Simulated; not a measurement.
Reactions of CH5GaO3, SMILES `O[CH2][Ga]([OH])[OH]`.

Isolated molecules relaxed with PBE0-D4/def2-TZVP; ΔE leaves out vibrations. CCSD(T)/CBS adds triple-zeta CCSD(T) − MP2 to the extrapolated MP2 energy (def2 sets, frozen cores). This one scheme is used for every species. Functionals use def2-TZVPP. B3LYP here is the variant with VWN-RPA as its local correlation; programs differ in this. Triplets are unrestricted, without spin–orbit coupling. For Br, Ga outer-core shells are correlated without core-valence functions, which leaves a few kJ/mol of doubt a bond. Scalar relativity is left out up to krypton. One conformer a species, not always the lowest.

```
                                                                  reaction  B3LYP-D4 (eV)  B2PLYP (eV)  HF/CBS(def2) (eV)  PBE0-D4 (eV)
                 `O[CH2][Ga]([OH])[OH]` + H₂ → `[CH3][Ga]([OH])[OH]` + H₂O          -1.37        -1.44              -1.59         -1.41
`O[CH2][Ga]([OH])[OH]` + `C1N[SiH2]O1` → `OCN1CO[SiH2]1` + `[OH][GaH][OH]`           0.02         0.04              -0.12          0.01
    `O[CH2][Ga]([OH])[OH]` + `O[SiH3]` → `[OH][Ga]([OH])[O][SiH3]` + CH₃OH          -0.91        -0.97              -1.27         -0.86
               `O[CH2][Ga]([OH])[OH]` + H₂O → `[OH][Ga]([OH])[OH]` + CH₃OH          -0.75        -0.84              -1.07         -0.71
               `O[CH2][Ga]([OH])[OH]` + HBr → `[OH][Ga]([OH])[Br]` + CH₃OH          -1.48        -1.54              -1.85         -1.50
               `O[CH2][Ga]([OH])[OH]` + H–F → `[OH][Ga]([OH])[CH2]F` + H₂O          -0.05        -0.05              -0.16         -0.01
         `O[CH2][Ga]([OH])[OH]` → `[CH2]` (triplet) + `[OH][Ga]([OH])[OH]`           3.15         3.03               1.48          3.20
```

(1) Give the CCSD(T)/CBS values in the same order. (An estimate is asked.)

Largest T1 diagnostic: 0.015, for `[OH][GaH][OH]`.

## Answers

(1) The calculation gave: -1.49, 0.08, -0.92, -0.74, -1.48, 0.00, 3.14 eV.

Wall-clock times of runs on species here (2 to 13 atoms): PBE0-D4/def2-TZVPP single point (16 runs), 0.05 to 5.5 s each on 2 to 4 threads, plus one NVIDIA H100 GPU for one of the runs; PBE0-D4/def2-TZVP vibrational analysis (13 runs), 0.15 s to 2.7 min each on 2 to 4 threads. They ran on various AMD EPYC, Arm Neoverse and Intel Xeon processors (where recorded). Some hosts and some GPUs were shared, and the program was a development build.
